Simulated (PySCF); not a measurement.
**How methods differ on the ionisation energy of U⁸⁹⁺**

U⁸⁹⁺ [He] 2s1 [2s1/2^1, M_J = 1/2] → U⁹⁰⁺ 1s2, as a difference of total energies. All numbers are calculated (PySCF 2.14, the two-component X2C-1e Hamiltonian, in an uncontracted even-tempered set (16 s from 92 bohr⁻², ratio 2.4; 13 p from 120 bohr⁻², ratio 2.4; 5 d from 370 bohr⁻², ratio 2.6; 4 f from 550 bohr⁻², ratio 2.6)). Correlated levels: nothing frozen; the 20 highest virtual spinors dropped. "Screened" scales the spin-orbit matrix elements by Boettger's factors to mimic the two-electron term; Breit and QED terms are absent.

```csv
method,ionisation energy (eV)
GHF (screened spin-orbit),32895.4
GMP2 (screened spin-orbit),32895.7
```

For this ion Breit and QED terms and the two-electron picture change, all absent here, outweigh the correlation shift from GHF to GMP2.

For comparison: 32836.5 ± 0.6 eV (theoretical estimate listed by NIST; NIST Atomic Spectra Database, ionization energies).
